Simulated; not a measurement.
Isolated molecules relaxed with PBE0-D4/def2-TZVP; ΔE leaves out vibrations. CCSD(T)/CBS is the MP2 limit (def2-TZVPP, def2-QZVPP) plus CCSD(T) − MP2 in def2-TZVPP, frozen cores. This one scheme is used for every species. Functionals use def2-TZVPP. B3LYP here is the variant with VWN-RPA as its local correlation; programs differ in this. One conformer a species, not always the lowest.

Reaction (hydrogenolysis of the Al–S bond): `C[SiH]1[CH2][Al]1[SH]` + H₂ → `C[SiH]1[CH2][AlH]1` + H₂S

Q: Is it downhill or uphill in electronic energy at CCSD(T)/CBS, and by how much? (Estimate.)

A: The calculation gave: Uphill: ΔE = +101.5 kJ/mol.

Q: What do these levels give: PBE-D4, r2SCAN0-D4, BHLYP-D4, ωB97M-V, PBE, BLYP, B3LYP, LC-ωPBE, MP2/def2-TZVPP, HF/def2-QZVPP, HF/CBS(def2), CCSD/CBS(def2)? (An estimate is asked.)

A: the program gave: PBE-D4 104.4, r2SCAN0-D4 104.0, BHLYP-D4 95.7, ωB97M-V 97.3, PBE 100.4, BLYP 93.9, B3LYP 92.4, LC-ωPBE 92.1, MP2/def2-TZVPP 108.6, HF/def2-QZVPP 78.4, HF/CBS(def2) 78.3, CCSD/CBS(def2) 95.7 kJ/mol.

Largest T1 diagnostic among the species: 0.012.

In def2-TZVPP, CCSD(T) changes the Hartree–Fock value by +19.7 kJ/mol (the triples alone add +5.9 kJ/mol) and MP2 changes it by +29.1 kJ/mol. From BLYP to BHLYP (50 % exact exchange), in def2-TZVPP and without D4, ΔE moves by −4.8 kJ/mol. Leaving LDA and LC-ωPBE aside and taking each functional with its dispersion term where it has one, the values, not all of them listed here, spread over 16.9 kJ/mol, from B97M-V to r2SCAN-D4.

Wall-clock times of runs on species here (2 to 12 atoms): PBE-D4/def2-TZVPP single point (4 runs), 0.1 to 3.7 s each; LC-wPBE/def2-TZVPP single point (2 runs), 2.5 to 3.1 s each; wB97M-V/def2-TZVPP single point (4 runs), 0.15 to 17 s each; CCSD(T)/def2-TZVPP single point (4 runs), 0.1 s to 4.6 min each. They ran on 2 to 4 threads of AMD EPYC 9B14 or Arm Neoverse V1 (where recorded). Some hosts were shared, so the times are rough. The program was a development build.
